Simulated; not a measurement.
Reaction (redistribution): `C=[N][SbH2]` + `CN[SiH2][SiH2]N` → `N[SiH2][SbH2]` + `C=N[SiH2]NC`

Program: an electronic-structure code. Geometries: PBE0-D4/def2-TZVP. ΔE: electronic, gas phase. CCSD(T)/CBS adds triple-zeta CCSD(T) − MP2 to the extrapolated MP2 energy (def2 sets, frozen cores). Functionals use def2-TZVPP. B3LYP here is the variant with VWN-RPA as its local correlation; programs differ in this. def2 core potentials past Kr. For Sb outer-core shells are correlated without core-valence functions, which leaves a few kJ/mol of doubt a bond. Each species was taken in one conformer, which may not be the lowest.

```tsv
level	ΔE (kcal/mol)	difference from CCSD(T)/CBS
PBE-D4	-23.2	3.5
PBE0-D4	-25.5	1.2
B3LYP-D4	-25.2	1.5
ωB97X-V	-25.4	1.3
ωB97M-V	-27.4	-0.7
PBE	-23.5	3.2
r2SCAN	-25.9	0.8
HF/def2-TZVPP	-29.9	-3.2
MP2/def2-TZVPP	-27.8	-1.1
SCS-MP2/def2-TZVPP	-26.6	0.1
CCSD/def2-TZVPP	-26.4	0.3
CCSD(T)/def2-TZVPP	-25.6	1.1
HF/def2-QZVPP	-29.9	-3.2
HF/CBS(def2)	-29.9	-3.2
MP2/CBS(def2)	-28.8	-2.1
CCSD/CBS(def2)	-27.5	-0.8
CCSD(T)/CBS	-26.7	0
```

Largest T1 diagnostic among the species: 0.015.

From PBE to PBE0 (25 % exact exchange), in def2-TZVPP and without D4, ΔE moves by −2.4 kcal/mol. In def2-TZVPP, CCSD(T) changes the Hartree–Fock value by +4.3 kcal/mol (the triples alone add +0.8 kcal/mol) and MP2 changes it by +2.2 kcal/mol.

CCSD(T)/CBS has its own doubt, a few kJ/mol and more with outer-core shells, so smaller differences from it don't rank the levels.

Wall times of runs on species here (7 to 15 atoms): PBE-D4/def2-TZVPP single point (4 runs), 2.1 to 12 s each on 2 to 4 threads, plus one NVIDIA H100 GPU for one of the runs; CCSD(T)/def2-TZVPP single point (4 runs), 49 s to 3.1 min each on 2 to 4 threads, plus one NVIDIA H100 GPU for one of the runs. They ran on various AMD EPYC and Arm Neoverse processors. The hosts and some GPUs were shared with other jobs. The program was a development build.
